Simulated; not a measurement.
A made-up structure of CH2BOSi, doublet:

```
6
angstrom
O -0.9149 -0.9976 -1.7381
B -0.3124 -0.4451 -0.7054
C 0.2834 0.1590 0.3776
Si 1.4816 0.4146 1.5244
H 0.9073 -0.6653 0.6121
H 1.2362 1.5161 2.5300
```

It is relaxed with PBE-D4/def2-SVP and then PBE0-D4/def2-TZVP. Atoms count as bonded within 1.22 times the sum of their covalent radii (H–H: 0.88 Å). The end point is not checked to be a true minimum.

Q: Does its bonding change? (Judge from chemistry; the calculation decides.)

A: Computed: Yes. Formed: none; broken: Si4–H5.

Where it ends: The first stage lowers the energy by 2.44 eV in 14 steps. It ends as CH₂BOSi ([O][B][CH][SiH]):
O1  (-1.051, 0.074, -1.288)
B2  (-0.212, -0.269, -0.486)
C3  (0.820, -0.642, 0.527)
Si4  (1.251, 0.550, 1.679)
H5  (1.269, -1.628, 0.521)
H6  (0.604, 1.897, 1.647)
(Å)

Labels in which every atom is bracketed show which atoms are joined, not bond orders.

For scale, one of the runs: PBE0-D4/def2-TZVP relaxation, 142 basis functions, launched by `dft run in.yaml --threads 2 --pin off --events-out ev --progress --plain --max-ram 4352MiB`. Hardware: 2 CPU threads of an AMD EPYC 7R43, shared host. Wall time about 46 s.
